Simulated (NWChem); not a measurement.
Molecule: AlH3O2Cl2; SMILES of its parts O.[OH][Al]([Cl])[Cl]

```xyz
8

Al    -0.1956     0.0466     0.1849
Cl     0.7891     1.8923    -0.0755
Cl     1.0323    -1.6872     0.0946
O     -1.6298    -0.0163     1.1312
H     -1.7503     0.3394     2.0118
O     -1.2984    -0.3358    -1.3825
H     -2.1721    -0.4200    -0.9586
H     -1.0735    -1.1943    -1.7718
```
Atoms are numbered in this order, from 1.

All runs: NWChem. Pople sets run with spherical d functions. Coordinates come from a PBE0/def2-SVP optimisation.

For level Hartree-Fock/3-21G:

| Property | Value |
|---|---|
| orbital gap (eV) | 15.28 |
| dipole (D) | 5.32 |

### Question
What are these values for level Hartree-Fock/6-311++G**?

### Answer
The orbital gap (eV) comes out as 12.60 and the dipole (D) comes out as 4.35.
